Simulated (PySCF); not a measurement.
# Does the structure fit the spectrum?

A compound C$_{6}$H$_{6}$F$_{2}$ gives the data below (simulated from a calculation) and was assigned the structure `FC(F)C1C=CC=C1`.

13C{1H} NMR (computed): δ 154.5 (C), 143.5 (CH), 139.1 (CH), 133.6 (CH), 131.3 (C), 13.9 (CH3).

1H NMR (600 MHz, computed): δ 6.41 (m, 1H), 6.30 (m, 1H), 5.93 (m, 1H), 2.14 (s, 3H).

Computed data (PySCF): GIAO PBE0/pcSseg-1 shieldings, GFN2-xTB structure. A single conformation, equivalent nuclei averaged, non-relativistic, no solvent model.

Referencing at the same level of theory: 1H and 13C against TMS.

(1) Compare with the shifts computed for the proposed structure, pairing carbons in order of shift.

(2) Which isomer fits?

Results:

(1) Structure with atom numbers: `[F:1][CH:2]([F:3])[CH:4]1[CH:5]=[CH:6][CH:7]=[CH:8]1` (H(Xn): hydrogen on atom n).

```csv
atom,computed for proposal,given list,difference
C6,143.1,154.5,-11.4
C7,143.1,143.5,-0.4
C5,141.2,139.1,+2.1
C8,141.2,133.6,+7.6
C2,123.6,131.3,-7.7
C4,63.3,13.9,+49.4
```

The rms difference is 21.2 ppm and the largest +49.4 ppm at C4 (allylic sp3 CH). The proposal also would give 4 carbon signals, not 6. The carbon types in order of shift don't match either: CH, CH, CH, CH, CH, CH for the proposal against C, CH, CH, CH, C, CH3 in the data. The proposal doesn't fit.

(2) SMILES CC1=CC=CC1(F)F.

- Carbon types of the structure: 2 × C, 3 × CH, 1 × CH3, which accounts for all hydrogens.
- δC 154.5: fully substituted alkene carbon; an sp2 carbon of a C=C bond.
- δC 143.5, 139.1, 133.6: alkene CH; as expected for a trigonal carbon in a double bond.
- δC 131.3: allylic fully substituted sp3 carbon bonded to 2 F; 2 electronegative neighbours deshield it.
- δC 13.9: allylic methyl carbon; saturated and bonded to C and H only.

Other isomers checked: FC1=CCC=C[C@@H]1F (rms 22.8 ppm); C=C[C@]1(F)C=C(F)C1 (rms 25.3 ppm).

The data come from this structure; uniqueness wasn't tested.

Splittings by 19F in the carbon and heteronuclear signals aren't shown, as no couplings were computed. Shifts are as computed. Against solution values, carbons near 30 ppm lie about +3 ppm off and those near 130 ppm about +5 ppm. Of 1309 compounds with measured shifts, 239 miss one by over three times the rms of a fit or turn the order of signals round; such compounds aren't used in these exercises. Multiplicities follow the n + 1 count of equivalent neighbours, as no J values were calculated; m marks all less simple cases, F and P coupling included.

Time and hardware: 4 timed runs behind this (PBE0/pcSseg-1 NMR shielding; inputs of 14 atoms) took 20 to 45 s of wall time each, on one thread of various Arm Neoverse processors (where recorded). Some hosts were shared with other jobs.
